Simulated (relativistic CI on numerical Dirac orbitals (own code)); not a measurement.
Electric-dipole transitions in Ac63+

Computed by Dirac-Coulomb-Breit CI, orbitals from a KLI potential per configuration, model QED (radiative potential, 1s self-energy scaled to tabulated hydrogen-like ionisation energies), unscaled Slater integrals (own radial code, finite nucleus).

Configurations in the expansion (outside the closed core [Ne]): 3s²3p⁶3d⁸, 3s²3p⁵3d⁹, 3s²3p⁴3d¹⁰, 3s3p⁶3d⁹, 3p⁶3d¹⁰, 3s3p⁵3d¹⁰, 3s²3p⁶3d⁷4s, 3s²3p⁶3d⁷4p, 3s²3p⁴3d⁹4s, 3s²3p⁶3d⁷4d, 3s²3p⁴3d⁹4p, 3s²3p⁵3d⁸4s, 3s²3p⁶3d⁷4f, 3s²3p⁴3d⁹4d, 3s²3p⁵3d⁸4p, 3s3p⁵3d⁹4s, 3s²3p⁶3d⁶4s², 3s3p⁵3d⁹4p, 3s²3p⁵3d⁸4d, 3s²3p⁶3d⁶4s4p, 3s3p⁶3d⁸4s, 3s3p⁵3d⁹4d, 3s²3p⁵3d⁸4f, 3s²3p⁶3d⁷5s, 3p⁶3d⁹4s, 3s²3p⁶3d⁶4s4d, 3s²3p⁶3d⁶4p², 3s²3p⁶3d⁷5p, 3s²3p⁵3d⁷4s², 3s3p⁶3d⁸4p, 3p⁶3d⁹4p, 3s²3p⁶3d⁶4p4d, 3s²3p⁶3d⁷5d, 3s²3p⁶3d⁷5f, 3s²3p⁵3d⁷4s4p, 3s²3p⁶3d⁷5g. Levels of other configurations are missing.

```tsv
λ vac (Å)	Lower	Upper	A (s⁻¹)	E lower (eV)	E upper (eV)
3.5126	3s²3p⁶3d⁸ ³F4 [1]	3s²3p⁶3d⁷4f ³G°5 [386]	3.62e+14	0.00	3529.69
3.5192	3s²3p⁶3d⁸ ¹D2 [2]	3s²3p⁶3d⁷4f ¹F°3 [389]	4.53e+14	11.80	3534.83
3.5215	3s²3p⁶3d⁸ ³F4 [1]	3s²3p⁶3d⁷4f ³F°4 [381]	1.72e+14	0.00	3520.78
3.5241	3s²3p⁶3d⁸ ³F4 [1]	3s²3p⁶3d⁷4f ³G°5 [380]	1.33e+14	0.00	3518.14
3.5296	3s²3p⁶3d⁸ ³F4 [1]	3s²3p⁶3d⁷4f ³F°4 [376]	1.90e+14	0.00	3512.69
3.5300	3s²3p⁶3d⁸ ¹D2 [2]	3s²3p⁶3d⁷4f ¹D°2 [382]	1.85e+14	11.80	3524.09
3.5334	3s²3p⁶3d⁸ ¹S0 [3]	3s²3p⁶3d⁷4f ³D°1 [399]	4.00e+14	38.51	3547.46
3.5372	3s²3p⁶3d⁸ ¹D2 [2]	3s²3p⁶3d⁷4f ³D°2 [379]	1.17e+14	11.80	3516.96
3.5412	3s²3p⁶3d⁸ ¹D2 [2]	3s²3p⁶3d⁷4f ³P°1 [377]	2.80e+14	11.80	3512.96
3.5423	3s²3p⁶3d⁸ ³F4 [1]	3s²3p⁶3d⁷4f ³F°3 [367]	9.46e+13	0.00	3500.12
3.5477	3s²3p⁶3d⁸ ³F4 [1]	3s²3p⁶3d⁷4f ³F°3 [362]	5.97e+13	0.00	3494.74
3.7753	3s²3p⁶3d⁸ ³F4 [1]	3s²3p⁵3d⁸4s ³D°3 [187]	3.56e+13	0.00	3284.13
3.7926	3s²3p⁶3d⁸ ¹G4 [6]	3s²3p⁵3d⁸4s ¹G°4 [305]	3.91e+13	178.93	3448.06
3.8148	3s²3p⁶3d⁸ ³F4 [1]	3s²3p⁵3d⁸4s ³F°4 [171]	3.73e+13	0.00	3250.08
3.8232	3s²3p⁶3d⁸ ¹G4 [6]	3s²3p⁵3d⁸4s ¹H°5 [282]	5.30e+13	178.93	3421.92
3.8269	3s²3p⁶3d⁸ ³F3 [4]	3s²3p⁵3d⁸4s ³G°4 [251]	2.91e+13	160.80	3400.62
3.8380	3s²3p⁶3d⁸ ¹D2 [2]	3s²3p⁵3d⁸4s ¹F°3 [164]	4.50e+13	11.80	3242.25
3.8408	3s²3p⁶3d⁸ ³F4 [1]	3s²3p⁵3d⁸4s ³G°5 [152]	4.44e+13	0.00	3228.07
4.0818	3s²3p⁶3d⁸ ³F4 [1]	3s²3p⁶3d⁷4p ³F°4 [96]	3.08e+13	0.00	3037.46
4.2337	3s²3p⁶3d⁸ ³F4 [1]	3s²3p⁶3d⁷4p ³G°5 [74]	2.28e+13	0.00	2928.48
4.2500	3s²3p⁶3d⁸ ³F4 [1]	3s²3p⁶3d⁷4p ⁵D°4 [66]	1.69e+13	0.00	2917.28
4.2512	3s²3p⁶3d⁸ ¹G4 [6]	3s²3p⁶3d⁷4p ¹G°4 [112]	2.57e+13	178.93	3095.36
9.5802	3s²3p⁶3d⁸ ³F2 [8]	3s²3p⁵3d⁹ ³D°1 [23]	1.98e+13	330.70	1624.87
9.6175	3s²3p⁶3d⁸ ³F3 [4]	3s²3p⁵3d⁹ ³F°3 [21]	6.07e+12	160.80	1449.95
9.6748	3s²3p⁵3d⁹ ³F°3 [17]	3s²3p⁴3d¹⁰ ¹D2 [29]	2.15e+13	820.51	2102.03
9.7547	3s²3p⁶3d⁸ ¹G4 [6]	3s²3p⁵3d⁹ ³F°3 [21]	1.65e+13	178.93	1449.95
9.7748	3s²3p⁶3d⁸ ³P2 [5]	3s²3p⁵3d⁹ ³P°2 [20]	8.58e+12	173.22	1441.63
9.9003	3s²3p⁶3d⁸ ³F2 [8]	3s²3p⁵3d⁹ ³F°2 [22]	1.08e+13	330.70	1583.02
10.998	3s²3p⁵3d⁹ ³F°4 [10]	3s3p⁶3d⁹ ³D3 [24]	1.45e+13	628.55	1755.85
18.614	3s²3p⁶3d⁷4s ⁵F5 [32]	3s²3p⁵3d⁸4s ⁵D°4 [181]	4.90e+12	2612.95	3279.01
18.738	3s²3p⁶3d⁸ ³F4 [1]	3s²3p⁵3d⁹ ³D°3 [12]	4.00e+12	0.00	661.69
19.141	3s²3p⁶3d⁸ ³F3 [4]	3s²3p⁵3d⁹ ³D°2 [14]	2.25e+12	160.80	808.53
19.325	3s²3p⁶3d⁸ ¹G4 [6]	3s²3p⁵3d⁹ ³F°3 [17]	2.37e+12	178.93	820.51
19.517	3s²3p⁵3d⁹ ³D°3 [12]	3s²3p⁴3d¹⁰ ³P2 [18]	4.05e+12	661.69	1296.95
19.698	3s²3p⁶3d⁸ ¹D2 [2]	3s²3p⁵3d⁹ ¹D°2 [11]	2.12e+12	11.80	641.23
19.725	3s²3p⁶3d⁸ ³F4 [1]	3s²3p⁵3d⁹ ³F°4 [10]	9.39e+11	0.00	628.55
26.171	3s²3p⁶3d⁷4p ³F°3 [43]	3s²3p⁶3d⁷4d ³G4 [168]	2.76e+12	2773.36	3247.11
26.216	3s²3p⁶3d⁷4p ³G°5 [39]	3s²3p⁶3d⁷4d ³H6 [146]	2.93e+12	2746.95	3219.87
26.249	3s²3p⁶3d⁷4p ³I°5 [65]	3s²3p⁶3d⁷4d ³K6 [235]	2.90e+12	2915.88	3388.22
26.380	3s²3p⁶3d⁷4p ³I°6 [71]	3s²3p⁶3d⁷4d ³K7 [244]	2.92e+12	2925.91	3395.90
29.594	3s²3p⁶3d⁷4s ³D3 [36]	3s²3p⁶3d⁷4p ³F°4 [101]	2.14e+12	2640.75	3059.70
29.614	3s²3p⁶3d⁷4s ⁵F5 [32]	3s²3p⁶3d⁷4p ⁵G°6 [93]	2.21e+12	2612.95	3031.62
29.634	3s²3p⁶3d⁷4s ⁵F4 [44]	3s²3p⁶3d⁷4p ⁵G°5 [121]	2.12e+12	2775.48	3193.86
29.715	3s²3p⁶3d⁷4s ⁵F5 [46]	3s²3p⁶3d⁷4p ⁵G°6 [124]	2.02e+12	2783.21	3200.45
29.802	3s²3p⁶3d⁷4s ³H6 [51]	3s²3p⁶3d⁷4p ³I°7 [133]	2.19e+12	2793.85	3209.87
```

Terms are leading LS components. Brackets give the number of a level in order of energy, since labels repeat. The list gives strong lines, with weight on those to low levels, without lines whose two gauges differ by over a factor of 2.5, among the lowest 400 of 7795 levels, so that lines to higher ones, which can be the strongest, are missing. Levels whose partners in the same complex of configurations lie outside the list can be far off, and so can their lines. Rates are taken at the computed energies, electric ones in the length gauge.

At this charge energies of transitions that change n are usually good to better than 1 %, and those within a shell (Δn = 0) to a few per cent.

LS names give the leading component of a level, which can be under half, so a name can repeat, a term be missing and a line seem to break the LS rules.

Timing: the calculation behind this took 7 s of wall time on one thread (processor not recorded).
